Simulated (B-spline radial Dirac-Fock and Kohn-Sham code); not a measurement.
The L2-M23M23 Auger spectrum of Bk²²⁺

System: Bk²²⁺ in the configuration 1s2 2s2 2p6 3s2 3p6 3d10 4s2 4p6 4d10 4f14 5s2 5p6 5d7.

The run's input, task.json:

```json
{"items": [{
  "Z": 97,
  "q": 22,
  "cfg": [[1, 0, 2], [2, 0, 2], [2, 1, 6], [3, 0, 2], [3, 1, 6], [3, 2, 10], [4, 0, 2], [4, 1, 6], [4, 2, 10], [4, 3, 14], [5, 0, 2], [5, 1, 6], [5, 2, 7]],
  "A": 247,
  "rrms": 5.8153,
  "do": ["binding", "quiet", "double"]
}]}
```

Command: `python xray_run.py task.json out`

These are calculated numbers from a radial atomic solver; the model is multi-electron Dirac-Fock with separately optimised hole states, Breit and Lamb-shift corrections added in first order. The two-hole levels come from diagonalising the Coulomb interaction among the jj configurations; intensities are independent-particle Coulomb rates. Kinetic energies are from the vacuum level. Electron correlation is not included. Open outer shells are spectators and are not coupled to the holes.

```csv
kinetic energy (eV),J,leading jj holes (weight),leading LS term (weight)
11408.2,0,M2M2 (1.00),³P0 (0.66)
12587.1,2,M2M3 (1.00),¹D2 (0.67)
12600.2,1,M2M3 (1.00),³P1 (1.00)
13738.5,0,M3M3 (1.00),¹S0 (0.66)
13764.8,2,M3M3 (1.00),³P2 (0.67)
```

The intensity is shared as follows: 12587.1 eV 47.5 %, 11408.2 eV 29.5 %, 12600.2 eV 22.0 %, 13738.5 eV 0.6 %, 13764.8 eV 0.4 %.

The strongest line, by its leading LS label ¹D2, lies at 12587.1 eV. The mean weight of the leading component is 1.00 in jj and 0.73 in LS coupling, so jj labels describe these levels better.
